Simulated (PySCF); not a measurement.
Isomers of CH10GeOSi2.

All values: wB97X-D/def2-SVPD (PySCF) at PBE0-D3(BJ)/def2-SVP geometries, gas phase, one conformer each. Core orbitals are frozen in the response; Δα² is half the sum of the squared differences of the principal polarisabilities. The calculation is non-relativistic, for germanium too.

(1) Rank by dipole moment, highest first.
A. `[SiH3:1][O:2][SiH2:3][CH2:4][GeH3:5]` with Si1–O2–Si3–C4 -26°, O2–Si3–C4–Ge5 62°
B. `[SiH3:1][CH2:2][GeH2:3][O:4][SiH3:5]` with Si1–C2–Ge3–O4 36°, C2–Ge3–O4–Si5 74°
C. `[CH3:1][O:2][GeH2:3][SiH2:4][SiH3:5]` with C1–O2–Ge3–Si4 64°, O2–Ge3–Si4–Si5 -55°

(2) Rank by HOMO energy, lowest first.
A. `[SiH3:1][O:2][SiH2:3][CH2:4][GeH3:5]` with Si1–O2–Si3–C4 -26°, O2–Si3–C4–Ge5 62°
B. `[CH3:1][O:2][GeH2:3][SiH2:4][SiH3:5]` with C1–O2–Ge3–Si4 64°, O2–Ge3–Si4–Si5 -55°
C. `[CH3:1][Si@@H:2]([GeH3:3])[O:4][SiH3:5]` with C1–Si2–O4–Si5 -96°

(3) Rank by polarisability anisotropy Δα, lowest first.
A. `[CH3:1][Si@@H:2]([GeH3:3])[O:4][SiH3:5]` with C1–Si2–O4–Si5 -96°
B. `[CH3:1][SiH2:2][Si@H:3]([OH:4])[GeH3:5]` with C1–Si2–Si3–O4 -46°, Si2–Si3–O4–H -176°
C. `[CH3:1][O:2][GeH2:3][SiH2:4][SiH3:5]` with C1–O2–Ge3–Si4 64°, O2–Ge3–Si4–Si5 -55°

Answers

(1) B (1.86 D), C (1.23 D), A (0.99 D).

(2) A (-10.20 eV), C (-9.45 eV), B (-9.25 eV).

(3) A (2.61 Å³), C (4.59 Å³), B (5.94 Å³).

All values together:

```json
{"SMILES": "[SiH3][CH2][GeH2][O][SiH3]", "μ (D)": "1.86", "HOMO (eV)": "-10.10", "LUMO (eV)": "1.53", "α (Å³)": "14.67", "Δα (Å³)": "2.76", "ΔSCF removal energy (eV)": "10.22"}
{"SMILES": "C[SiH2][Si@H](O)[GeH3]", "μ (D)": "0.92", "HOMO (eV)": "-9.21", "LUMO (eV)": "0.98", "α (Å³)": "16.29", "Δα (Å³)": "5.94", "ΔSCF removal energy (eV)": "9.29"}
{"SMILES": "C[Si@@H]([GeH3])O[SiH3]", "μ (D)": "0.88", "HOMO (eV)": "-9.45", "LUMO (eV)": "1.42", "α (Å³)": "15.22", "Δα (Å³)": "2.61", "ΔSCF removal energy (eV)": "9.58"}
{"SMILES": "C[O][GeH2][SiH2][SiH3]", "μ (D)": "1.23", "HOMO (eV)": "-9.25", "LUMO (eV)": "1.13", "α (Å³)": "16.29", "Δα (Å³)": "4.59", "ΔSCF removal energy (eV)": "9.35"}
{"SMILES": "[SiH3]O[SiH2][CH2][GeH3]", "μ (D)": "0.99", "HOMO (eV)": "-10.20", "LUMO (eV)": "1.60", "α (Å³)": "14.64", "Δα (Å³)": "2.63", "ΔSCF removal energy (eV)": "10.34"}
```

Conformers: `[SiH3:1][CH2:2][GeH2:3][O:4][SiH3:5]` with Si1–C2–Ge3–O4 36°, C2–Ge3–O4–Si5 74°; `[CH3:1][SiH2:2][Si@H:3]([OH:4])[GeH3:5]` with C1–Si2–Si3–O4 -46°, Si2–Si3–O4–H -176°; `[CH3:1][Si@@H:2]([GeH3:3])[O:4][SiH3:5]` with C1–Si2–O4–Si5 -96°; `[CH3:1][O:2][GeH2:3][SiH2:4][SiH3:5]` with C1–O2–Ge3–Si4 64°, O2–Ge3–Si4–Si5 -55°; `[SiH3:1][O:2][SiH2:3][CH2:4][GeH3:5]` with Si1–O2–Si3–C4 -26°, O2–Si3–C4–Ge5 62°.

Question: By how much does the ΔSCF value exceed −ε(HOMO) over the species that have both?

Answer: By 0.08 to 0.13 eV, 0.11 eV on average, over 5 species.

Time and hardware: 5 timed runs behind this (TDDFT wB97X-D/def2-SVPD; inputs of 15 atoms) took 2 to 4.6 min of wall time each (median 3.2 min), on one thread of various Arm Neoverse processors. The hosts were shared, so the times are rough.
